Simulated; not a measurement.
Isolated molecules relaxed with PBE0-D4/def2-TZVP; ΔE leaves out vibrations. CCSD(T)/CBS adds triple-zeta CCSD(T) − MP2 to the extrapolated MP2 energy (def2 sets, frozen cores). This one scheme is used for every species. DFT in def2-TZVPP. Elements past krypton have def2 core potentials. For Sn outer-core shells are correlated without core-valence functions, which leaves a few kJ/mol of doubt a bond. Each species was taken in one conformer, which may not be the lowest.

Reaction (ligand exchange at the Sn–N bond): `CC[N](C)[SnH]([F])[Cl]` + NH₃ → `[NH2][SnH]([F])[Cl]` + `CCNC`

`CC[N](C)[SnH]([F])[Cl]`:

Cartesian coordinates in Å:
```
C -1.317 0.342 -1.466
C -0.967 -0.609 -0.343
N -0.062 -0.023 0.626
C 0.280 -0.935 1.700
Sn 1.393 1.183 -0.028
F 2.467 1.409 1.542
Cl 2.795 0.126 -1.560
H -0.445 0.569 -2.093
H -1.724 1.279 -1.078
H -2.062 -0.103 -2.127
H -1.884 -0.894 0.191
H -0.554 -1.540 -0.765
H 0.981 -0.468 2.394
H 0.726 -1.874 1.339
H -0.627 -1.191 2.261
H 1.000 2.727 -0.594
```

NH₃:

Cartesian coordinates in Å:
```
N 0.262 0.094 0.046
H 0.096 -0.796 0.500
H -0.437 0.739 0.394
H 0.079 -0.038 -0.941
```

`[NH2][SnH]([F])[Cl]`:

Z-matrix (Å, degrees):
```
Sn
F 1 1.920
Cl 1 2.305 2 105.4
N 1 1.996 2 110.0 3 -113.9
H 1 1.691 2 106.0 3 119.4
H 4 1.012 1 112.3 2 77.6
H 4 1.013 1 113.8 2 -46.0
```

`CCNC`:

Z-matrix (Å, degrees):
```
C
C 1 1.514
H 1 1.092 2 110.6
H 1 1.092 2 111.0 3 120.6
H 1 1.094 2 111.0 3 -119.8
N 2 1.447 1 111.2 3 57.6
H 2 1.096 1 109.7 3 -61.5
H 2 1.106 1 109.7 3 -177.6
C 6 1.445 2 113.2 1 177.3
H 6 1.013 2 109.3 1 54.5
H 9 1.104 6 114.0 2 -54.9
H 9 1.094 6 109.5 2 65.4
H 9 1.092 6 109.9 2 -176.7
```

| level | ΔE (kJ/mol) |
| --- | --- |
| r2SCAN-D4 | 1.5 |
| BHLYP-D4 | 0.0 |
| PBE-QIDH | -1.6 |
| CAM-B3LYP | -12.1 |
| RPA@PBE/def2-TZVPP | 4.4 |
| HF/def2-TZVPP | -22.2 |
| HF/def2-QZVPP | -21.7 |
| CCSD/CBS(def2) | 4.2 |

(1) What does CCSD(T)/CBS give? (Best estimate.)

Largest T1 diagnostic among the species: 0.013.

## Answers

(1) Computed: +8.5 kJ/mol. The listed levels differ from it by -7.0, -8.5, -10.1, -20.6, -4.1, -30.7, -30.2, -4.3 kJ/mol.

Leaving LDA and LC-ωPBE aside and taking each functional with its dispersion term where it has one, the values, not all of them listed here, spread over 9.9 kJ/mol, from B2PLYP to BLYP-D4. LDA lies +11.7 kJ/mol from PBE without D4. The D4 term adds +15.4 kJ/mol with B3LYP and +9.0 kJ/mol with PBE0; it sums over pairs of atoms, weighted by their polarisabilities, and B3LYP, whose exchange is more repulsive, gets the larger term.

B3LYP here is the variant with VWN-RPA as its local correlation; programs differ in this.

CCSD(T)/CBS has its own doubt, a few kJ/mol and more with outer-core shells, so smaller differences from it don't rank the levels.

Wall times of runs on species here (4 to 16 atoms): BLYP-D4/def2-TZVPP single point (4 runs), 0.46 to 5 s each on 2 to 4 threads, plus one NVIDIA H100 GPU for one of the runs; LC-wPBE/def2-TZVPP single point (2 runs), 0.75 to 5.5 s each on 2 to 3 threads, plus one NVIDIA H100 GPU for one of the runs; r2SCAN-D4/def2-TZVPP single point (4 runs), 1.4 to 7.5 s each on 2 to 4 threads, plus one NVIDIA H100 GPU for one of the runs; CCSD(T)/def2-QZVPP single point, 10 s on 2 threads; PBE0-D4/def2-TZVP relaxation (4 runs), 2.4 to 83 s each on 2 to 4 threads, plus one NVIDIA H100 GPU for one of the runs; PBE0-D4/def2-TZVP vibrational analysis (4 runs), 7.5 s to 2.6 min each on 2 to 4 threads, plus one NVIDIA H100 GPU for one of the runs. The processor was AMD EPYC 7R13 (where recorded). Some hosts and some GPUs were shared, so the times are rough. The program was a development build.
